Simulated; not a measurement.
C2H3ClSi, SMILES `C=C[Si]Cl` (excited triplet; C–C–Si–Cl torsion 0°) (charge 0, multiplicity 3). This triplet is an excited state, 1.59 eV above the relaxed singlet at the level B3LYP/cc-pVTZ // PBE0-D3(BJ)/def2-TZVP.

Computed with frozen-core CCSDT(Q)/6-31g // PBE0-D3(BJ)/def2-TZVP.

Input:
```yaml
crystal:
  periodic: [false, false, false]
  atoms:
    - { symbol: C, position_ang: [-0.80853, 0.59898, -0.180933] }
    - { symbol: C, position_ang: [-0.317827, -0.604593, 0.164706] }
    - { symbol: Si, position_ang: [1.420464, -1.107659, -0.006023] }
    - { symbol: Cl, position_ang: [2.729273, 0.266007, -0.784581] }
    - { symbol: H, position_ang: [-1.860893, 0.828332, -0.049583] }
    - { symbol: H, position_ang: [-0.183723, 1.380119, -0.598709] }
    - { symbol: H, position_ang: [-0.978768, -1.36119, 0.581206] }
basis:
  gaussian: { orbitals: "6-31g" }
correlation:
  method: ccsdt_q
magnetization:
  spin_polarized: true
  initial_magnetization: 2
```

Output:

```
Functional definition: HF
1122 factors; integrals over basis functions are off by at most 1.4e-7 eV
mean field evaluation 1: about -22466.4182 eV, gradient 1.8e1 eV
mean field evaluation 2: about -22466.4252 eV, gradient 1.8e1 eV
mean field evaluation 4: about -22469.4249 eV, gradient 3.2e0 eV
mean field evaluation 8: about -22469.8903 eV, gradient 3.8e-1 eV
mean field evaluation 16: about -22469.9022 eV, gradient 2.3e-6 eV
mean field evaluation 32: about -22467.4159 eV, gradient 6.0e-2 eV
mean field evaluation 64: about -22463.5592 eV, gradient 7.0e0 eV
mean field evaluation 96: about -22465.7666 eV, gradient 3.9e-1 eV
mean field evaluation 128: about -22465.2803 eV, gradient 1.5e-3 eV
mean field -22469.90224968 eV, -825.7536770291 hartree, gradient 2.3e-6 eV, S^2 2.203690; 3 other end points of the search recorded, 0 dependent functions left out
determinant -22469.90224968 eV, -825.7536770291 hartree, with singles and doubles -22477.30685837 eV, -826.0257913792 hartree
determinant -22467.41472409 eV, -825.6622621496 hartree, with singles and doubles -22474.35952773 eV, -825.9174789761 hartree
12 core orbitals not correlated
reference -22469.90224968 eV, -825.7536770291 hartree; 12, 10 occupied and 26, 28 virtual orbitals, 1122 factors
second order -6.22455106 eV of doubles, -0.00000000 eV of singles
cycle   1  -6.81120292 eV  change   -5.9e-1 eV  update   1.0e-1
cycle   2  -7.31622300 eV  change   -5.1e-1 eV  update   5.3e-2
cycle   3  -7.60260055 eV  change   -2.9e-1 eV  update   3.7e-2
cycle   4  -7.62831812 eV  change   -2.6e-2 eV  update   2.0e-2
cycle   5  -7.64109299 eV  change   -1.3e-2 eV  update   1.0e-2
cycle   6  -7.65013119 eV  change   -9.0e-3 eV  update   4.5e-3
cycle   7  -7.65246842 eV  change   -2.3e-3 eV  update   2.1e-3
cycle   8  -7.65312690 eV  change   -6.6e-4 eV  update   1.1e-3
cycle   9  -7.65322598 eV  change   -9.9e-5 eV  update   5.4e-4
cycle  10  -7.65302774 eV  change    2.0e-4 eV  update   3.0e-4
cycle  11  -7.65322101 eV  change   -1.9e-4 eV  update   1.7e-4
cycle  12  -7.65320866 eV  change    1.2e-5 eV  update   8.0e-5
cycle  13  -7.65325029 eV  change   -4.2e-5 eV  update   4.7e-5
cycle  14  -7.65327793 eV  change   -2.8e-5 eV  update   2.6e-5
cycle  15  -7.65327837 eV  change   -4.4e-7 eV  update   1.5e-5
cycle  16  -7.65328094 eV  change   -2.6e-6 eV  update   8.8e-6
cycle  17  -7.65328200 eV  change   -1.1e-6 eV  update   5.2e-6
cycle  18  -7.65328122 eV  change    7.7e-7 eV  update   3.1e-6
cycle  19  -7.65328245 eV  change   -1.2e-6 eV  update   1.5e-6
cycle  20  -7.65328388 eV  change   -1.4e-6 eV  update   7.6e-7
cycle  21  -7.65328479 eV  change   -9.1e-7 eV  update   4.2e-7
perturbative correction -0.01438425 eV, -0.0005286116 hartree
Total energy: -22477.56991873 eV, -826.0354586691 hartree
```
